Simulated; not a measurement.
The numbers below are computed, except where a source is named.
All-electron atom: Am IV in [Hg] 5f6 6p5 6f1 (not the ground configuration). Code: a radial shooting solver on a logarithmic mesh with Libxc functionals. Model: Dirac Kohn-Sham, exchange-only PBE, spin-unpolarised, spherical densities, point nucleus; open shells fill j = l - 1/2 first.

Unscreened Slater integrals over Kohn-Sham orbitals (hartree). Large and small components are both included. Empty in this configuration: 5f7/2.

F0(6f5/2,6f5/2): 0.19621
F2(6f5/2,6f5/2): 0.10653
F4(6f5/2,6f5/2): 0.071604
F0(6f5/2,5f5/2): 0.25371
F2(6f5/2,5f5/2): 0.041677
F4(6f5/2,5f5/2): 0.016950
G0(6f5/2,5f5/2): 0.012015
G2(6f5/2,5f5/2): 0.013320
G4(6f5/2,5f5/2): 0.010294
F0(6f5/2,6p3/2): 0.24636
F2(6f5/2,6p3/2): 0.059373
G2(6f5/2,6p3/2): 0.013019
G4(6f5/2,6p3/2): 0.010263
F0(6f5/2,6p1/2): 0.24903
G2(6f5/2,6p1/2): 0.0070811
F0(6f5/2,5f7/2): 0.25327
F2(6f5/2,5f7/2): 0.042674
F4(6f5/2,5f7/2): 0.017415
G2(6f5/2,5f7/2): 0.013398
G4(6f5/2,5f7/2): 0.010408
G6(6f5/2,5f7/2): 0.0081284
F0(5f5/2,5f5/2): 0.74960
F2(5f5/2,5f5/2): 0.37268
F4(5f5/2,5f5/2): 0.24291
F0(5f5/2,6p3/2): 0.59101
F2(5f5/2,6p3/2): 0.26014
G2(5f5/2,6p3/2): 0.16643
G4(5f5/2,6p3/2): 0.12417
F0(5f5/2,6p1/2): 0.64947
G2(5f5/2,6p1/2): 0.22629
F0(5f5/2,5f7/2): 0.74066
F2(5f5/2,5f7/2): 0.36790
F4(5f5/2,5f7/2): 0.23963
G2(5f5/2,5f7/2): 0.36744
G4(5f5/2,5f7/2): 0.23939
G6(5f5/2,5f7/2): 0.17548
F0(6p3/2,6p3/2): 0.52206
F2(6p3/2,6p3/2): 0.28697
F0(6p3/2,6p1/2): 0.55423
G2(6p3/2,6p1/2): 0.28489
F0(6p3/2,5f7/2): 0.58714
F2(6p3/2,5f7/2): 0.26213
G2(6p3/2,5f7/2): 0.17256
G4(6p3/2,5f7/2): 0.12798
F0(6p1/2,6p1/2): 0.59657
F0(6p1/2,5f7/2): 0.64424
G4(6p1/2,5f7/2): 0.16744
F0(5f7/2,5f7/2): 0.73204
F2(5f7/2,5f7/2): 0.36352
F4(5f7/2,5f7/2): 0.23669
F6(5f7/2,5f7/2): 0.17345

Timing: the run behind this took 0.21 s of wall time on one thread (processor not recorded).
